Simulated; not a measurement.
Ac2+, 87 electrons, occupied as [Rn] 7s1 (the NIST ground configuration).

Method: Dirac Kohn-Sham, PBEsol, spin-unpolarised, spherical densities, finite nucleus; Fermi nuclear charge, rms radius 5.6697 fm; computed with a radial shooting solver on a logarithmic mesh with Libxc functionals.

Energy parts (eV):
total: -701138.41
kinetic: 843282.42
electron-nucleus: -1794687.77
Hartree: 262333.18
exchange-correlation: -12066.24

Orbitals (lengths in bohr, moments of r in powers of bohr; r(max) is where P^2 peaks; r(90%) holds 90 % of the orbital's charge):
orbital	occ.	eigenvalue (eV)	r(90%)	<1/r>	r(max)
1s1/2	2	-106736.5	0.0265	115.6	0.008620
2s1/2	2	-19697.38	0.0939	29.02	0.05106
2p1/2	2	-18990.56	0.0815	29.00	0.03672
2p3/2	4	-15742.79	0.0945	21.93	0.04527
3s1/2	2	-4921.439	0.228	10.59	0.1439
3p1/2	2	-4596.693	0.220	10.51	0.1334
3p3/2	4	-3855.200	0.244	8.647	0.1505
3d3/2	4	-3328.153	0.219	8.551	0.1160
3d5/2	6	-3175.096	0.226	8.162	0.1206
4s1/2	2	-1232.690	0.484	4.534	0.3211
4p1/2	2	-1087.284	0.488	4.427	0.3172
4p3/2	4	-897.2461	0.539	3.784	0.3508
4d3/2	4	-662.0734	0.551	3.600	0.3393
4d5/2	6	-626.8301	0.566	3.463	0.3492
4f5/2	6	-318.5524	0.587	3.180	0.2998
4f7/2	8	-309.6752	0.595	3.129	0.3042
5s1/2	2	-275.3744	1.01	1.982	0.6752
5p1/2	2	-220.4969	1.07	1.870	0.6975
5p3/2	4	-177.7580	1.18	1.634	0.7699
5d3/2	4	-97.4969	1.38	1.403	0.8440
5d5/2	6	-91.3099	1.42	1.353	0.8687
6s1/2	2	-54.3266	2.27	0.8285	1.463
6p1/2	2	-38.9621	2.57	0.7314	1.608
6p3/2	4	-32.0201	2.88	0.6403	1.798
7s1/2	1	-14.6421	5.22	0.3440	3.400

The highest occupied level is 7s1/2 at -14.642 eV. Summed over all electrons, <r^2> = 67.77 bohr^2, which gives a Langevin (diamagnetic) susceptibility term of -53.7 x 10^-6 cm^3/mol. For comparison, the ionisation energy in NIST's Atomic Spectra Database is 17.44 eV (semi-empirical). In exact Kohn-Sham theory the highest level is minus the ionisation energy, but local and semilocal functionals leave it too shallow, through self-interaction and a potential that decays too fast; potentials with the right tail come closer.

Beside tabulated values, note that spin-unpolarised runs miss the spin-polarisation part of the exchange energy of open shells.

Time and hardware: the calculation behind this took 0.14 s of wall time on one thread (processor not recorded).
